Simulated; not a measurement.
Reactions of CH₇FOSi₂, SMILES `FC[SiH2]O[SiH3]`.

Calculated with an electronic-structure code (gas phase, PBE0-D4/def2-TZVP geometries, no zero-point term in ΔE). CBS: MP2 limit from def2 TZ/QZ plus the TZ coupled-cluster correction, frozen cores. This one scheme is used for every species. One conformer a species, not always the lowest.

```csv
reaction,HF/CBS(def2) (eV),CCSD(T)/CBS(def2) (eV)
`FC[SiH2]O[SiH3]` + `OB[SiH3]` → `FCOB[SiH3]` + `[SiH3]O[SiH3]`,0.28,0.43
`FC[SiH2]O[SiH3]` + H₂S → `FC[SiH2]S` + `O[SiH3]`,0.75,0.54
`FC[SiH2]O[SiH3]` + H–F → `F[SiH2]O[SiH3]` + `CF`,-2.07,-1.75
`FC[SiH2]O[SiH3]` + `CBS` → `CBSCF` + `[SiH3]O[SiH3]`,0.28,0.29
`FC[SiH2]O[SiH3]` + `N[SiH3]` → `[SiH3]N[SiH2]O[SiH3]` + `CF`,-1.05,-1.00
`FC[SiH2]O[SiH3]` + CH₃SH → `FC[SiH2]CS` + `O[SiH3]`,1.47,1.15
```

Largest T1 diagnostic: 0.014, for `OB[SiH3]`.

Wall times of runs on species here: PBE0-D4/def2-TZVP vibrational analysis (12 runs), 1.2 s to 2.7 min each. They ran on 2 to 4 threads of various AMD EPYC, Arm Neoverse and Intel Xeon processors (where recorded). Some shared hosts; development build.
